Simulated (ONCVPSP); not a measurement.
**LDA (Perdew-Wang 92) ONCV dataset for radon (Rn), scalar-relativistic all-electron reference.**

```
Element                 : Rn (Z = 86)
Generator               : ONCVPSP 4.0.1
Type                    : optimised norm-conserving Vanderbilt (ONCV)
Functional              : LDA (Perdew-Wang 92)
Relativity              : scalar-relativistic
Frozen core             : [Kr] 4d10 4f14
Valence charge          : 26
Reference configuration : 5s2 5p6 5d10 6s2 6p5 (charge +1)
Partial waves           : 5s+6s: rc 1.35 bohr, ncon 4, nbas 8, qcut 11.1 1/bohr, 3 projectors, debl 1.1 Ha; 5p+6p: rc 1.15 bohr, ncon 4, nbas 7, qcut 14.1 1/bohr, 2 projectors; 5d: rc 1.15 bohr, ncon 4, nbas 8, qcut 10.8 1/bohr, local
Local potential         : the d channel
Core correction         : Teter function, fcfact 1.75, rcfact 1.65
```

In the s channel the program set the typed energies aside and used -7.764, -1.143, 0.250 Ha.

Poles of the logarithmic derivatives, all-electron (AE) and pseudo (PS). s: poles at -7.4 (AE) and -7.4 (PS) Ha. p: poles at -2.8 (AE) and -2.8 (PS) Ha. d: poles at 1.7 (AE) and 1.6 (PS) Ha. Test radii: s 1.37, p 1.17, d 1.17 bohr.

- Cutoffs needed: 64 Ha and 75 Ha (the cutoffs (Ha) at which the residual kinetic energy of the hardest occupied pseudo-wave falls to 1 and 0.1 mHa per electron)
- Ghost test: no bound ghost flagged; GHOST(+) flags only above 600 eV
- Largest excitation error: -498 meV (all-electron minus pseudo) for 5s1 5p6 5d10 6s2 6p6, out of 4 test configurations
- rms error of d²Exc/dni dnj: 5.85 mHa without and 1.10 mHa with the model core

Cost: the ONCVPSP run behind this took 3.3 s of wall time on one thread (processor not recorded).
